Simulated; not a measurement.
Program: an electronic-structure code. Geometries: PBE0-D4/def2-TZVP. ΔE: electronic, gas phase. CCSD(T)/CBS is the MP2 limit (def2-TZVPP, def2-QZVPP) plus CCSD(T) − MP2 in def2-TZVPP, frozen cores. This one scheme is used for every species. Functionals use def2-TZVPP. Each species was taken in one conformer, which may not be the lowest.

Reaction (ligand exchange at the Si–O bond): `OCO[SiH3]` + `C[SiH](N)S` → `C[SiH](S)N[SiH3]` + `OCO`

```tsv
level	ΔE (kcal/mol)	difference from CCSD(T)/CBS
PBE-D4	3.0	-0.9
r2SCAN-D4	4.4	0.5
PBE0-D4	3.1	-0.8
ωB97M-V	4.1	0.2
PBE0	4.1	0.2
HF/def2-TZVPP	7.0	3.1
MP2/def2-TZVPP	3.7	-0.2
HF/def2-QZVPP	7.2	3.3
MP2/def2-QZVPP	3.9	0.0
HF/CBS(def2)	7.2	3.3
CCSD(T)/CBS	3.9	0
```

Largest T1 diagnostic among the species: 0.011.

The D4 term adds −1.7 kcal/mol with B3LYP and −1.0 kcal/mol with PBE0; it sums over pairs of atoms, weighted by their polarisabilities, and B3LYP, whose exchange is more repulsive, gets the larger term. In def2-TZVPP, CCSD(T) changes the Hartree–Fock value by −3.3 kcal/mol (the triples alone add −0.5 kcal/mol) and MP2 changes it by −3.3 kcal/mol.

B3LYP here is the variant with VWN-RPA as its local correlation; programs differ in this.

CCSD(T)/CBS has its own doubt, a few kJ/mol and more with outer-core shells, so smaller differences from it don't rank the levels.

Wall-clock times of runs on species here (7 to 14 atoms): PBE-D4/def2-TZVPP single point (4 runs), 1.1 to 3.2 s each on 2 to 4 threads, plus one NVIDIA H100 GPU for one of the runs; PBE0-D4/def2-TZVP vibrational analysis, 2.4 min on 2 threads. They ran on various AMD EPYC and Arm Neoverse processors. The hosts and some GPUs were shared, and the program was a development build.
